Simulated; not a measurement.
C₄H₆Be⁻, that is Be(vinyl)2 with one electron more. Charge -1, multiplicity 2. Geometry PBE0-D4/def2-SVP, that of the neutral singlet.

| atom | x (Å) | y (Å) | z (Å) |
| --- | --- | --- | --- |
| Be1 | 0.3046 | -0.0331 | -0.3695 |
| C2 | 1.5803 | 0.1701 | 0.6928 |
| C3 | 1.6500 | -0.4710 | 1.8741 |
| H4 | 2.4271 | 0.8404 | 0.4764 |
| H5 | 0.8705 | -1.1674 | 2.2097 |
| H6 | 2.4848 | -0.3420 | 2.5761 |
| C7 | -0.9992 | -0.2332 | -1.3976 |
| C8 | -2.1107 | 0.5211 | -1.3153 |
| H9 | -1.0111 | -0.9944 | -2.1937 |
| H10 | -2.2261 | 1.3148 | -0.5657 |
| H11 | -2.9702 | 0.3946 | -1.9873 |

At PBE-D4/def2-TZVPD, r2SCAN-D4/def2-TZVPD, PBE0-D4/def2-TZVPD the highest occupied level of the charge -1 doublet lies above zero (up to 2.47 eV). By energy differences it is unbound by 0.40 eV (vertical, against the charge 0 singlet, at PBE-D4/def2-TZVPD) and held by the finite basis.

(1) Estimate the α-spin orbital energies around the gap (eV) with PBE-D4/def2-TZVPD, r2SCAN-D4/def2-TZVPD, PBE0-D4/def2-TZVPD.

Results:

(1) 
```json
{"orbital": "HOMO−5", "PBE-D4/def2-TZVPD": "-4.70", "r2SCAN-D4/def2-TZVPD": "-5.00", "PBE0-D4/def2-TZVPD": "-6.30"}
{"orbital": "HOMO−4", "PBE-D4/def2-TZVPD": "-2.48", "r2SCAN-D4/def2-TZVPD": "-2.70", "PBE0-D4/def2-TZVPD": "-3.91"}
{"orbital": "HOMO−3", "PBE-D4/def2-TZVPD": "-2.12", "r2SCAN-D4/def2-TZVPD": "-2.32", "PBE0-D4/def2-TZVPD": "-3.33"}
{"orbital": "HOMO−2", "PBE-D4/def2-TZVPD": "-2.10", "r2SCAN-D4/def2-TZVPD": "-2.28", "PBE0-D4/def2-TZVPD": "-3.30"}
{"orbital": "HOMO−1", "PBE-D4/def2-TZVPD": "-1.93", "r2SCAN-D4/def2-TZVPD": "-2.09", "PBE0-D4/def2-TZVPD": "-3.28"}
{"orbital": "HOMO", "PBE-D4/def2-TZVPD": "2.47", "r2SCAN-D4/def2-TZVPD": "2.45", "PBE0-D4/def2-TZVPD": "2.02"}
{"orbital": "LUMO", "PBE-D4/def2-TZVPD": "2.65", "r2SCAN-D4/def2-TZVPD": "2.85", "PBE0-D4/def2-TZVPD": "3.28"}
{"orbital": "LUMO+1", "PBE-D4/def2-TZVPD": "2.94", "r2SCAN-D4/def2-TZVPD": "3.27", "PBE0-D4/def2-TZVPD": "3.36"}
{"orbital": "LUMO+2", "PBE-D4/def2-TZVPD": "3.08", "r2SCAN-D4/def2-TZVPD": "3.48", "PBE0-D4/def2-TZVPD": "3.46"}
{"orbital": "LUMO+3", "PBE-D4/def2-TZVPD": "3.19", "r2SCAN-D4/def2-TZVPD": "3.66", "PBE0-D4/def2-TZVPD": "3.67"}
{"orbital": "LUMO+4", "PBE-D4/def2-TZVPD": "3.31", "r2SCAN-D4/def2-TZVPD": "3.76", "PBE0-D4/def2-TZVPD": "3.80"}
{"orbital": "LUMO+5", "PBE-D4/def2-TZVPD": "3.94", "r2SCAN-D4/def2-TZVPD": "4.51", "PBE0-D4/def2-TZVPD": "4.42"}
{"orbital": "β HOMO", "PBE-D4/def2-TZVPD": "-1.86", "r2SCAN-D4/def2-TZVPD": "-1.95", "PBE0-D4/def2-TZVPD": "-2.96"}
{"orbital": "β LUMO", "PBE-D4/def2-TZVPD": "2.92", "r2SCAN-D4/def2-TZVPD": "3.33", "PBE0-D4/def2-TZVPD": "3.62"}
```

Wall-clock times with 11 atoms in the input: PBE-D4/def2-TZVPD single point, 26 s; PBE0-D4/def2-TZVPD single point, 34 s; r2SCAN-D4/def2-TZVPD single point, 49 s. They ran on 2 threads of Arm Neoverse N1. Launch command: `dft run in.yaml --threads 2 --pin off --events-out ev --progress --plain --max-ram 4352MiB`. This isn't a like-for-like benchmark. The hosts were shared, and the program was a development build.
